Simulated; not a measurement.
Reactions of `BC(B)(C)F`.

Isolated molecules relaxed with PBE0-D4/def2-TZVP; ΔE leaves out vibrations. CCSD(T)/CBS is the MP2 limit (def2-TZVPP, def2-QZVPP) plus CCSD(T) − MP2 in def2-TZVPP, frozen cores. This one scheme is used for every species. Functionals use def2-TZVPP. B3LYP here is the variant with VWN-RPA as its local correlation; programs differ in this. For Ga outer-core shells are correlated without core-valence functions, which leaves a few kJ/mol of doubt a bond. Scalar relativity is left out up to krypton. One conformer a species, not always the lowest. Close contacts that the SMILES don't draw, and that count in the energies: Cl···B 2.08 Å in `BC(C)(F)Cl`.

| reaction | CCSD(T)/CBS(def2) (kcal/mol) |
| --- | --- |
| `BC(B)(C)F` + `[SiH3][SiH]1BO1` → `B[SiH]1BO1` + `BC(C)(F)[SiH3]` | 4.9 |
| `BC(B)(C)F` + `C[SiH]([SiH3])[SiH3]` → `B[SiH](C)[SiH3]` + `BC(C)(F)[SiH3]` | 8.3 |
| `BC(B)(C)F` + `O[SiH](S)Cl` → `BO[SiH](S)Cl` + `BC(C)F` | ? |
| `BC(B)(C)F` + `[SiH3][SiH2]CS` → `B[SiH2]CS` + `BC(C)(F)[SiH3]` | 9.2 |
| `BC(B)(C)F` + `O[SiH](O)[SiH3]` → `BO[SiH](O)[SiH3]` + `BC(C)F` | ? |
| `BC(B)(C)F` + `C=CN[SiH3]` → `BN([SiH3])C=C` + `BC(C)F` | -32.3 |
| `BC(B)(C)F` + `CS[SiH2]O` → `BO[SiH2]SC` + `BC(C)F` | -31.5 |
| `BC(B)(C)F` + `[CH3][GaH][Cl]` → `[BH2][GaH][CH3]` + `BC(C)(F)Cl` | 43.8 |
| `BC(B)(C)F` + `BCO[SiH3]` → `BC(B)O[SiH3]` + `BC(C)F` | -3.3 |
| `BC(B)(C)F` + `CCN[SiH2]Cl` → `BN(CC)[SiH2]Cl` + `BC(C)F` | ? |

Question: Fill in the missing values. (Estimate.)

Answer: the program gave: `BC(B)(C)F` + `O[SiH](S)Cl` → `BO[SiH](S)Cl` + `BC(C)F`: -30.6 kcal/mol; `BC(B)(C)F` + `O[SiH](O)[SiH3]` → `BO[SiH](O)[SiH3]` + `BC(C)F`: -32.3 kcal/mol; `BC(B)(C)F` + `CCN[SiH2]Cl` → `BN(CC)[SiH2]Cl` + `BC(C)F`: -32.4 kcal/mol.

Largest T1 diagnostic: 0.021, for `B[SiH]1BO1`.

Wall-clock times of runs on species here (7 to 15 atoms): PBE0-D4/def2-TZVPP single point (24 runs), 1.1 to 6 s each on 2 to 4 threads, plus one NVIDIA H100 GPU for 2 of the runs; PBE0-D4/def2-TZVP vibrational analysis (17 runs), 72 s to 3.8 min each on 2 to 4 threads, plus one NVIDIA H100 GPU for 3 of the runs. They ran on various AMD EPYC, Arm Neoverse and Intel Xeon processors (where recorded). Some hosts and some GPUs were shared with other jobs. The program was a development build.
